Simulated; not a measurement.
Ligand exchange: CF4 + C3H8MgO → CHF3O + C3H7FMg

Gas-phase species: CF4 `FC(F)(F)F`, singlet; C3H8MgO `C[CH](C)[Mg][OH]`, singlet; CHF3O `OC(F)(F)F`, singlet; C3H7FMg `C[CH](C)[Mg][F]`, singlet. The partners trade F for OH: C–F and Mg–OH bonds give way to C–OH and Mg–F.

Shapes, held fixed at every level: PBE0-D4/def2-TZVP. Programs: an electronic-structure code. The zero-point and thermal change to 298 K, harmonic and unscaled (PBE0-D4/def2-TZVP), is +3.1 kJ/mol.

```
                level                   kind  ΔH(298 K) (kJ/mol)  less CCSD(T)/def2-TZVPP
          HF/def2-SVP           Hartree–Fock               -71.6                     -7.2
        HF/def2-TZVPP           Hartree–Fock               -63.0                     +1.4
    PBE-D4/def2-TZVPP                    GGA               -69.9                     -5.5
   PBE0-D4/def2-TZVPP          global hybrid               -68.3                     -3.9
r2SCAN0-D4/def2-TZVPP          global hybrid               -65.2                     -0.8
     CCSD(T)/def2-SVP  coupled cluster or CI               -71.3                     -6.9
   CCSD(T)/def2-TZVPP  coupled cluster or CI               -64.4                      0.0
```

The highest level, CCSD(T)/def2-TZVPP, gives ΔH(298 K) = -64.4 kJ/mol; the levels span -71.6 to -63.0. The column of differences is taken from that level and isn't an error. No measured value is set beside it here. Outer-core shells of Mg are correlated, in sets that cover them unevenly. Sets without diffuse functions underbind ionic bonds of s-block metals.

Timing: 24 timed runs behind this (inputs of 5 to 13 atoms) took 1.4 s to 4.7 min of wall time each (median 3.8 s), on 2 to 4 threads of Arm Neoverse V1 (where recorded). Among them: PBE-D4/def2-TZVPP single point (4 runs), 1.4 to 2.5 s each; CCSD(T)/def2-TZVPP single point (4 runs), 16 s to 4.7 min each. Each time covers all that its run computed. Some hosts were shared with other jobs. The program was a development build.
